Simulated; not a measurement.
Series ReO3X: binding per atom (eV) at several levels, gas phase, relaxed structures. Core potentials for Re in the def2 sets, no spin–orbit coupling. Binding counts from free atoms in the multiplicity of their measured ground term, without zero-point energy. Singlets are spin-restricted. Names give formal oxidation states. A dash marks a value that wasn't run or was left out as unsound. The structures are stationary points that may keep the symmetry of their start.

```csv
species,state,geometry,PBE-D4/def2-TZVP,PBE-D4/def2-TZVPD,r2SCAN-D4/def2-TZVP,r2SCAN-D4/def2-TZVPD,PBE0-D4/def2-TZVPD,CAM-B3LYP-D4/def2-TZVP
ReO3Cl (ReClO3),singlet,PBE-D4/def2-SVP,5.05,5.04,4.70,4.70,4.44,4.40
ReO3Br (ReBrO3),singlet,PBE0-D4/def2-SVP,4.94,4.93,4.61,4.61,4.36,4.31
ReO3(NH2) (ReNO3H2),singlet,r2SCAN-D4/def2-SVP,4.74,4.74,4.44,4.45,4.28,4.30
ReO3(CH3) (CH3O3Re),singlet,PBE0-D4/def2-SVP,4.73,4.73,4.51,4.51,4.37,–
```

Estimate the rows for ReO3(vinyl) (C2H3O3Re) (singlet, r2SCAN-D4/def2-SVP geometry).


| species | state | geometry | PBE-D4/def2-TZVP | PBE-D4/def2-TZVPD | r2SCAN-D4/def2-TZVP | r2SCAN-D4/def2-TZVPD | PBE0-D4/def2-TZVPD | CAM-B3LYP-D4/def2-TZVP |
| --- | --- | --- | --- | --- | --- | --- | --- | --- |
| ReO3(vinyl) (C2H3O3Re) | singlet | r2SCAN-D4/def2-SVP | 4.95 | 4.95 | 4.71 | 4.71 | 4.59 | – |

Timing: 73 timed runs behind this (inputs of 5 to 9 atoms) needed 1 to 27 s of wall time each (median 5 s), on 4 threads of various Arm Neoverse and Intel Xeon processors. For example: PBE0-D4/def2-TZVP single point (5 runs), 1.5 to 3.3 s each; r2SCAN-D4/def2-TZVP single point (15 runs), 1.7 to 24 s each. This isn't a like-for-like benchmark. The hosts were shared with other jobs. The program was a development build.
